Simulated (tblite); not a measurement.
C8H8O.
SMILES with atom numbers: `[CH3:1][c:2]1[cH:3][cH:4][cH:5][c:6](=[O:7])[cH:8][cH:9]1` (hydrogens: H10, H11, H12 on C1; H13 on C3; H14 on C4; H15 on C5; H16 on C8; H17 on C9)

The geometry is computed with GFN2-xTB (gas phase).

List the bond lengths and angles at this level.

```json
{"bond": "C1–C2", "length (Å)": "1.501", "order": "single"}
{"bond": "C2–C3", "length (Å)": "1.361", "order": "aromatic"}
{"bond": "C3–C4", "length (Å)": "1.419", "order": "aromatic"}
{"bond": "C4–C5", "length (Å)": "1.351", "order": "aromatic"}
{"bond": "C5–C6", "length (Å)": "1.457", "order": "aromatic"}
{"bond": "C6=O7", "length (Å)": "1.226", "order": "double"}
{"bond": "C6–C8", "length (Å)": "1.461", "order": "aromatic"}
{"bond": "C8–C9", "length (Å)": "1.349", "order": "aromatic"}
{"bond": "C2–C9", "length (Å)": "1.429", "order": "aromatic"}
{"bond": "C1–H10, C1–H11, C1–H12", "length (Å)": "1.089", "order": "single"}
{"bond": "C3–H13", "length (Å)": "1.084", "order": "single"}
{"bond": "C4–H14", "length (Å)": "1.085", "order": "single"}
{"bond": "C5–H15", "length (Å)": "1.084", "order": "single"}
{"bond": "C8–H16", "length (Å)": "1.085", "order": "single"}
{"bond": "C9–H17", "length (Å)": "1.085", "order": "single"}
```

Bonds in one row agree within 0.01 Å and their mean is given. Orders are formal, as drawn. A selection of angles:
```json
{"angle": "C1–C2–C3", "degrees": "119.2"}
{"angle": "C1–C2–C9", "degrees": "114.7"}
{"angle": "C3–C2–C9", "degrees": "126.1"}
{"angle": "C2–C3–C4", "degrees": "129.2"}
{"angle": "C3–C4–C5", "degrees": "130.3"}
{"angle": "C4–C5–C6", "degrees": "131.0"}
{"angle": "C5–C6–O7", "degrees": "119.7"}
{"angle": "C5–C6–C8", "degrees": "121.1"}
{"angle": "O7–C6–C8", "degrees": "119.3"}
{"angle": "C6–C8–C9", "degrees": "131.7"}
{"angle": "C2–C9–C8", "degrees": "130.7"}
```

The 7-membered ring C2–C3–C4–C5–C6–C8–C9 has internal angles of 121.1° to 131.7° (sum 900°, against 900° for a flat polygon); it is planar, 0.00 Å rms from its mean plane, widest ring torsion 0°. The C–C distances run from 1.349 Å (C8–C9, drawn aromatic) to 1.501 Å (C1–C2, drawn single), a spread of 0.152 Å. The 9 heavy atoms lie in one plane (0.001 Å rms). Of the pairs four or more bonds apart, H11···H13 is among the closest relative to their van der Waals radii: 2.23 Å, 93 % of the sum of Bondi's values.

Point group: Cs (every atom within 0.08 Å of its image). Its GFN2-xTB frequencies are all real (lowest 33 cm⁻¹).

Hardware: an Intel Xeon 6975P-C with one thread, shared host with 192 logical CPUs at a one-minute load of 39. Cost: 0.39 s. That covers the optimisation of the geometry.
